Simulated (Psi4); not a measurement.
# MP2, SCS-MP2 and SOS-MP2 from spin components

System: H₆BClO₂Si₂ (SMILES OB(O)[SiH2][SiH2]Cl), singlet, at a GFN2-xTB geometry. Level: Psi4 with MP2/def2-SV(P). Sums are taken with unrounded values, so a last digit can differ.

Psi4 was given this input:
```
memory 2 GB

molecule mol {
0 1
  Si    1.265557    0.672267    0.115121
  Cl    3.021081   -0.346258    0.203676
  Si   -0.505275   -0.802798   -0.100364
  B    -2.267079    0.082956   -0.146182
  O    -2.261340    1.432608   -0.102253
  O    -3.484906   -0.519285   -0.218815
  H     1.252214    1.489858    1.331744
  H     1.437590    1.607537   -1.000207
  H    -0.300307   -1.657015   -1.293510
  H    -0.442222   -1.824900    0.970869
  H    -3.126046    1.849904   -0.127435
  H    -3.518187   -1.472925   -0.251099
}

set basis def2-sv(p)
set reference rhf
set freeze_core true

energy('mp2')
print_variables()
```

It gave an SCF energy of -1214.921405 Eh, a same-spin correlation energy of -0.184946 Eh and an opposite-spin one of -0.548520 Eh.

Task: Work out the MP2, SCS-MP2 (6/5 and 1/3) and SOS-MP2 (1.3 and 0) correlation and total energies.

Result: MP2: -0.548520 + (-0.184946) = -0.733466 Eh, total -1215.654871 Eh, as the program printed. SCS-MP2: 1.2 × (-0.548520) + (-0.184946)/3 = -0.719873 Eh, total -1215.641278 Eh. SOS-MP2: 1.3 × (-0.548520) = -0.713077 Eh, total -1215.634482 Eh. Opposite spins carry 75 % of the MP2 correlation; same-spin pairs are already kept apart by exchange.
